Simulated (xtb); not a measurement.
C$_{2}$Cl$_{2}$O$_{2}$Pt, triplet, from a rough starting geometry (GFN-xTB shapes and energies of metal compounds can be far from the true ones) (the multiplicity is a formal guess); GFN2-xTB in xtb.

xtb was given this input:
```
$ xtb mol.xyz --gfn 2 --uhf 2 --opt vtight --json

# file mol.xyz
7

Pt    -0.02090539    -0.02155864    -0.02703183
Cl     2.12600098    -0.85792681    -0.02761838
Cl    -2.12429569     0.85461536     0.00041362
O      1.14589806     2.71072652    -0.00316888
C      0.70781485     1.71166252     0.03606284
O     -1.13767758    -2.73492765    -0.02076137
C     -0.79025988    -1.73181856     0.01155396
```

The log (banner, timings and long lists left out):

```
   ID    Z sym.   atoms
    1   78 Pt     1
    2   17 Cl     2, 3
    3    8 O      4, 6
    4    6 C      5, 7

           -------------------------------------------------
          |                Calculation Setup                |
           -------------------------------------------------

           -------------------------------------------------
          |                 G F N 2 - x T B                 |
           -------------------------------------------------

          ...................................................
          :                      SETUP                      :
          :.................................................:
          :  # basis functions                  46          :
          :  # atomic orbitals                  43          :
          :  # shells                           17          :
          :  # electrons                        44          :
          :  max. iterations                   250          :
          :  Hamiltonian                  GFN2-xTB          :
          :  restarted?                      false          :
          :  GBSA solvation                  false          :
          :  PC potential                    false          :
          :  electronic temp.          300.0000000     K    :
          :  accuracy                    1.0000000          :
          :  -> integral cutoff          0.2500000E+02      :
          :  -> integral neglect         0.1000000E-07      :
          :  -> SCF convergence          0.1000000E-05 Eh   :
          :  -> wf. convergence          0.1000000E-03 e    :
          :  Broyden damping             0.4000000          :
          :  net charge                          0          :
          :  unpaired electrons                  2          :
          ...................................................

 iter      E             dE          RMSdq      gap      omega  full diag
   1    -25.9002910 -0.259003E+02  0.976E+00    0.85       0.0  T
   2    -26.1088755 -0.208584E+00  0.698E+00    0.64       1.0  T
   3    -26.1803094 -0.714340E-01  0.397E+00    0.73       1.0  T
   4    -26.1748153  0.549410E-02  0.317E+00    0.70       1.0  T
   5    -26.1724505  0.236482E-02  0.156E+00    0.55       1.0  T
   6    -26.1833911 -0.109406E-01  0.965E-01    0.59       1.0  T
   7    -26.1872948 -0.390374E-02  0.347E-01    0.60       1.0  T
   8    -26.1873822 -0.873598E-04  0.239E-01    0.62       1.0  T
[...]
 * total energy  :   -25.9952975 Eh     change       -0.5493471E-05 Eh
 * total energy  :   -25.9953004 Eh     change       -0.2873072E-05 Eh
 * total energy  :   -25.9953031 Eh     change       -0.2684336E-05 Eh
 * total energy  :   -25.9953050 Eh     change       -0.1935192E-05 Eh
 * total energy  :   -25.9953066 Eh     change       -0.1644637E-05 Eh
 * total energy  :   -25.9952958 Eh     change        0.1082339E-04 Eh
 * total energy  :   -25.9953065 Eh     change       -0.1068222E-04 Eh
 * total energy  :   -25.9953030 Eh     change        0.3469512E-05 Eh
 * total energy  :   -25.9953068 Eh     change       -0.3784090E-05 Eh
 * total energy  :   -25.9953060 Eh     change        0.8166996E-06 Eh
 * total energy  :   -25.9953072 Eh     change       -0.1250243E-05 Eh
 * total energy  :   -25.9953073 Eh     change       -0.1439791E-07 Eh
   *** GEOMETRY OPTIMIZATION CONVERGED AFTER 50 ITERATIONS ***
         :: total energy             -25.995307262228 Eh    ::
[...]

     #   Z          covCN         q      C6AA      α(0)
     1  78 Pt       3.448    -0.027   346.589    35.079
     2  17 Cl       0.790    -0.147   103.617    15.572
     3  17 Cl       0.790    -0.147   103.616    15.571
     4   8 O        0.856    -0.059    15.925     5.350
     5   6 C        1.789     0.220    26.044     8.248
     6   8 O        0.856    -0.059    15.925     5.350
     7   6 C        1.789     0.220    26.043     8.248

 Mol. C6AA /au·bohr⁶  :       3240.396398
 Mol. C8AA /au·bohr⁸  :     168519.705944
 Mol. α(0) /au        :         93.418698

Wiberg/Mayer (AO) data.
largest (>0.10) Wiberg bond orders for each atom

 ---------------------------------------------------------------------------
     #   Z sym  total        # sym  WBO       # sym  WBO       # sym  WBO
 ---------------------------------------------------------------------------
     1  78 Pt   4.450 --     7 C    1.092     5 C    1.092     3 Cl   0.952
                             2 Cl   0.952     6 O    0.181     4 O    0.181
     2  17 Cl   1.250 --     1 Pt   0.952     3 Cl   0.157
     3  17 Cl   1.250 --     1 Pt   0.952     2 Cl   0.157
     4   8 O    2.595 --     5 C    2.347     1 Pt   0.181
     5   6 C    3.584 --     4 O    2.347     1 Pt   1.092
     6   8 O    2.595 --     7 C    2.347     1 Pt   0.181
     7   6 C    3.584 --     6 O    2.347     1 Pt   1.092
 ---------------------------------------------------------------------------

Topologies differ in total number of bonds
Writing topology from bond orders to xtbtopo.mol

molecular dipole:
                 x           y           z       tot (Debye)
 q only:        0.475      -0.124       0.727
   full:        0.525      -0.137       0.803       2.464
molecular quadrupole (traceless):
                xx          xy          yy          xz          yz          zz
 q only:       -2.531       2.245       3.763       2.280      -0.927      -1.232
  q+dip:       -4.129       3.799       6.553       3.289      -1.396      -2.424
   full:       -2.643       2.240       3.587       2.756      -1.061      -0.944

optimized geometry written to: xtbopt.xyz

           -------------------------------------------------
          | TOTAL ENERGY              -25.995307262228 Eh   |
          | GRADIENT NORM               0.000711113502 Eh/α |
          | HOMO-LUMO GAP               1.523277042123 eV   |
           -------------------------------------------------

normal termination of xtb
```
